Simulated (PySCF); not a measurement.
C$_{4}$H$_{4}$N, charge -1, singlet, at a GFN2-xTB geometry (a state made from the parent by changing its charge); DF-MP2/def2-SVP (PySCF).

A correct input:

The PySCF input:
```python
from pyscf import gto, scf, mp

mol = gto.M(
    atom='''
C     0.274514    1.101906    0.290026
C     1.127797    0.097396   -0.129268
N     0.473524   -1.054940   -0.381024
C    -0.820774   -0.781397   -0.117780
C    -1.004757    0.524963    0.297568
H     0.538253    2.120371    0.556685
H     2.204528    0.155130   -0.263194
H    -1.578065   -1.550794   -0.240893
H    -1.940071    1.002664    0.571296
''',
    basis='def2-svp',
    charge=-1,
    spin=0,
    verbose=3,
)

mf = scf.RHF(mol)
mf = mf.density_fit(auxbasis='def2-universal-jkfit')
mf.kernel()

pt = mp.MP2(mf, frozen=5)
pt.kernel()
print('E(MP2) = %.10f' % pt.e_tot)
```

It converges to -208.75279 Eh.

Edit:
```diff
-pt = mp.MP2(mf, frozen=5)
+pt = mp.MP2(mf)
 pt.kernel()
```

What does the program do after this edit?

frozen was left out, so core electrons are correlated in a valence basis. The run ends without an error, but with the wrong result: -208.76718 Eh against -208.75279 Eh for the correct input (-9.03 kcal/mol). Signs: MP2 correlation energy -0.7134 Eh in place of -0.6991 Eh.

Edit:
```diff
-pt = mp.MP2(mf, frozen=5)
+pt = mf.MP2(frozen=5)
 pt.kernel()
```

Predict the outcome of the edited job.

frozen was passed through mf.MP2(...) on a density-fitted mean field. The run ends without an error, but with the wrong result: -208.76718 Eh against -208.75279 Eh for the correct input (-9.03 kcal/mol). Signs: MP2 correlation energy -0.7134 Eh in place of -0.6991 Eh.

Edit:
```diff
-pt = mp.MP2(mf, frozen=5)
+pt = mp.MP2(mf)
 pt.kernel()
+pt.frozen = 5
 print('E(MP2) = %.10f' % pt.e_tot)
```

What does the program do after this edit?

frozen was set behind kernel(). The run ends without an error, but with the wrong result: -208.76718 Eh against -208.75279 Eh for the correct input (-9.03 kcal/mol). Signs: MP2 correlation energy -0.7134 Eh in place of -0.6991 Eh.
